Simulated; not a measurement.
Consider the ligand exchange at the Sn–C bond: `C[CH2][Sn]([F])([F])[F]` + dimethylamine → `C[N](C)[Sn]([F])([F])[F]` + ethane.

Isolated molecules relaxed with PBE0-D4/def2-TZVP; ΔE leaves out vibrations. CCSD(T)/CBS adds triple-zeta CCSD(T) − MP2 to the extrapolated MP2 energy (def2 sets, frozen cores). This one scheme is used for every species. Functionals use def2-TZVPP. HSE06 is defined as in plane-wave codes. Elements past krypton have def2 core potentials. For Sn outer-core shells are correlated without core-valence functions, which leaves a few kJ/mol of doubt a bond. Each species was taken in one conformer, which may not be the lowest.

```csv
level,ΔE (kJ/mol)
revPBE-D4,5.8
HSE06-D4,7.9
B2PLYP,3.5
BHLYP,6.5
HF/def2-SVP,2.3
CCSD(T)/def2-SVP,-8.5
CCSD/def2-TZVPP,2.4
MP2/CBS(def2),-0.1
```

(1) What does CCSD(T)/CBS give? (Estimate.)

Largest T1 diagnostic among the species: 0.014.

Results:

(1) Computed: +0.5 kJ/mol. The listed levels differ from it by 5.3, 7.4, 3.0, 6.0, 1.8, -9.0, 1.9, -0.6 kJ/mol.

At CCSD(T), def2-SVP lies −9.0 kJ/mol from the extrapolated value and def2-TZVPP +0.2 kJ/mol. Leaving LDA and LC-ωPBE aside and taking each functional with its dispersion term where it has one, the values, not all of them listed here, spread over 7.5 kJ/mol, from B97M-V to HSE06-D4. The D4 term adds −4.2 kJ/mol with B3LYP and −2.4 kJ/mol with PBE0; it sums over pairs of atoms, weighted by their polarisabilities, and B3LYP, whose exchange is more repulsive, gets the larger term.

CCSD(T)/CBS has its own doubt, a few kJ/mol and more with outer-core shells, so smaller differences from it don't rank the levels.

B3LYP here is the variant with VWN-RPA as its local correlation; programs differ in this.

Wall times of runs on species here (8 to 13 atoms): revPBE-D4/def2-TZVPP single point (4 runs), 0.6 to 9.5 s each on 2 to 4 threads, plus one NVIDIA H100 GPU for one of the runs; PBE0-D4/def2-TZVP vibrational analysis (4 runs), 20 s to 4.1 min each on 2 to 4 threads, plus one NVIDIA H100 GPU for one of the runs. They ran on AMD EPYC 7R13 or Arm Neoverse V1 (where recorded). Some hosts and some GPUs were shared, and the program was a development build.
